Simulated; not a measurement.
Kinetic energies: the exact non-interacting value of the Kohn-Sham orbitals and orbital-free approximations, as 100 (|E| - |E exact|)/|E exact|, negative where the magnitude is too small. Species: Ar11+ [He] 2s2 2p3; S6+ [Ne]; Og [Rn] 5f14 6d10 7s2 7p6. Calculated with a radial shooting solver on a logarithmic mesh with Libxc functionals: non-relativistic Kohn-Sham, PBE, spin-polarised, spherical densities, point nucleus. Every spin shell is full or empty, so the densities are truly spherical. Functionals are evaluated on that one density, not self-consistently.

functional         Ar11+      S6+       Og
exact (hartree)  452.993  387.408  46322.7
Thomas-Fermi       -8.21    -7.21    -4.08
von Weizsacker    -29.23   -37.43   -68.94
TF + vW           +62.56   +55.36   +26.98
TF + vW/9          -0.34    -0.26    -0.63
TF + vW/5          +5.95    +5.31    +2.13
Perdew 92          -0.33    -0.24    -0.62
Thakkar            -0.05    +0.18    -0.89
Pearson            -2.58    -1.45    -0.74
PG1               +32.05   +26.35   +10.68

Timing: 3 timed runs behind this took 0.11 to 0.37 s of wall time each, on one thread (processor not recorded).
